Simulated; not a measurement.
Species: the boron ion B3+. Configuration: 1s1 2p1 (not the ground configuration).

Calculated with a radial shooting solver on a logarithmic mesh with Libxc functionals: Dirac Kohn-Sham, LDA (Slater exchange, Perdew-Wang correlation), spin-unpolarised, spherical densities, finite nucleus; open shells fill j = l - 1/2 first; Fermi nuclear charge, rms radius 2.406 fm.

Energy parts (hartree):
part                     energy
total                 -14.10266
kinetic                14.03245
electron-nucleus      -29.55450
Hartree                 2.89689
exchange-correlation   -1.47751

Orbitals (lengths in bohr, moments of r in powers of bohr; <r^-3> diverges for s and p1/2):
| orbital | occ. | eigenvalue (hartree) | <r^2> | <1/r> | <r^-3> | <r^4> | small-component weight |
|---|---|---|---|---|---|---|---|
| 1s1/2 | 1 | -9.95529 | 0.1293 | 4.879 | - | 0.04296 | 3.17e-04 |
| 2s1/2 | 0 | -1.87679 | 2.245 | 1.061 | - | 8.449 | 5.97e-05 |
| 2p1/2 | 1 | -1.71651 | 1.826 | 1.032 | - | 6.401 | 5.68e-05 |
| 2p3/2 | 0 | -1.71593 | 1.827 | 1.032 | 3.133 | 6.409 | 5.67e-05 |
| 3p1/2 | 0 | -0.65205 | 12.29 | 0.4296 | - | 229.6 | 2.21e-05 |
| 3p3/2 | 0 | -0.65189 | 12.30 | 0.4295 | 0.8289 | 229.8 | 2.21e-05 |
| 3d3/2 | 0 | -0.61962 | 9.175 | 0.4167 | 0.1340 | 139.3 | 2.08e-05 |
| 3d5/2 | 0 | -0.61959 | 9.176 | 0.4166 | 0.1339 | 139.3 | 2.08e-05 |

The highest occupied level is 2p1/2 at -46.709 eV. The configuration is held as typed, so some empty levels lie below it. The density falls to 0.001 e/bohr^3 at r = 2.48 bohr. The electron density at the nucleus is 38.34 e/bohr^3. Summed over all electrons, <r^2> = 1.955 bohr^2, which gives a Langevin (diamagnetic) susceptibility term of -1.55 x 10^-6 cm^3/mol.

Run time: the run behind this took 0.06 s of wall time on one thread (processor not recorded).
